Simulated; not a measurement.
Reactions of C₃H₇Al (`C=[CH][AlH][CH3]`).

Program: an electronic-structure code. Geometries: PBE0-D4/def2-TZVP. ΔE: electronic, gas phase. CCSD(T)/CBS is the MP2 limit (def2-TZVPP, def2-QZVPP) plus CCSD(T) − MP2 in def2-TZVPP, frozen cores. This one scheme is used for every species. Functionals use def2-TZVPP. Each species was taken in one conformer, which may not be the lowest.

| reaction | CCSD(T)/CBS(def2) (eV) |
| --- | --- |
| `C=[CH][AlH][CH3]` + `[NH2][AlH2]` → `[CH3][AlH][NH][AlH2]` + `C=C` | ? |
| `C=[CH][AlH][CH3]` + NH₃ → `C=[CH][AlH][NH2]` + CH₄ | -1.05 |
| `C=[CH][AlH][CH3]` + `O[SiH2][SiH3]` → `[CH3][AlH][O][SiH2][SiH3]` + `C=C` | -1.69 |
| `C=[CH][AlH][CH3]` + `NC[SiH3]` → `[CH3][AlH][NH]C[SiH3]` + `C=C` | -0.96 |
| `C=[CH][AlH][CH3]` + `F[Si](F)(F)S` → `C=CS[Si](F)(F)F` + `[CH3][AlH2]` | 0.55 |

(1) Fill in the missing values. (An estimate is asked.)

Largest T1 diagnostic: 0.012, for `O[SiH2][SiH3]`.

Answers

(1) The program gave: `C=[CH][AlH][CH3]` + `[NH2][AlH2]` → `[CH3][AlH][NH][AlH2]` + `C=C`: -0.97 eV.

Wall times of runs on species here: PBE0-D4/def2-TZVP vibrational analysis (12 runs), 1.7 s to 3.6 min each. They ran on 2 to 4 threads of various AMD EPYC, Arm Neoverse and Intel Xeon processors (where recorded). Some shared hosts; development build.
